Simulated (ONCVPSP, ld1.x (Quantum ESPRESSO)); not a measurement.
# Hardness and transferability of assorted potentials

Generated with ld1.x 7.5 (TM, RRKJ, ultrasoft, PAW), atompaw 4.2 or ONCVPSP 4.0.1. The cutoff is in Ry: for ld1.x and atompaw files where the sum of valence levels is converged to 10 mRy in a Bessel basis, for ONCV files where the hardest occupied wave has 1 mHa per electron of residual kinetic energy. The error is the largest all-electron minus pseudo excitation energy over each file’s own test configurations (ionisations up to +4, promotions, holes and added fractions of an electron), all of which were solved. The labels leave out finer settings (local radius, basis sizes, second energies), which also bear on the numbers. Spin-polarised tests are not counted. The rows are a selection from randomly drawn settings: files with unsolved tests, undetermined cutoffs or missed reference levels are left out.

A true bound ghost makes a file unfit for plane-wave use even where its test errors are small: the radial tests pick states by their node count and pass the ghost by.

| element | potential | cutoff (Ry) | largest error (meV) | bound ghosts |
| --- | --- | --- | --- | --- |
| F | ONCV, BLYP, scalar-relativistic, rc 0.70/1.20/0.95 (spd), local s, core correction yes, reference 2s2 2p5, qcut 11.4/10/11.5, projectors 0/2/2 | 108 | +1189 | none |
| Os | ONCV, PBE, fully relativistic, rc 2.65/1.15/2.50/2.45 (spdf), local smoothed, core correction yes, reference 5p6 5d6 6s2, qcut 2.5/8.3/5.6/4.3, projectors 3/2/3/2 | 91 | -26 | s |
| U | ONCV, PBE, fully relativistic, rc 2.00/2.15/2.80/1.80 (spdf), local smoothed, core correction no, reference 5f3 6s2 6p6 6d1, qcut 5.3/3.2/3.5/7.9, projectors 3/2/1/2 | 56 | -4.7 | none |

Fill in the row for Cl: ONCV, PBE, fully relativistic, rc 1.10/1.30/1.00 (spd), local d, core correction yes, reference 3s2 3p5, qcut 6.3/5.6/8.4, projectors 2/1/0.

cutoff 33 Ry, largest error +139 meV, bound ghosts: s.

Fill in the row for Tc: TM, PBE, scalar-relativistic, rc 2.65/2.45/2.25 (spd), local s, core correction no, reference 4d5 5s1.5 5p0.

cutoff 40 Ry, largest error -76 meV, bound ghosts: none.

Fill in the row for N: ONCV, LDA (Perdew-Wang 92), non-relativistic, rc 1.00/2.30/2.10 (spd), local smoothed, core correction no, reference 2s2 2p3, qcut 8.4/6.6/4.2, projectors 2/2/3.

cutoff 54 Ry, largest error +2114 meV, bound ghosts: none.

Cost: 6 timed runs behind this took 2 to 7.6 s of wall time each (median 3.1 s), on one thread (processor not recorded).
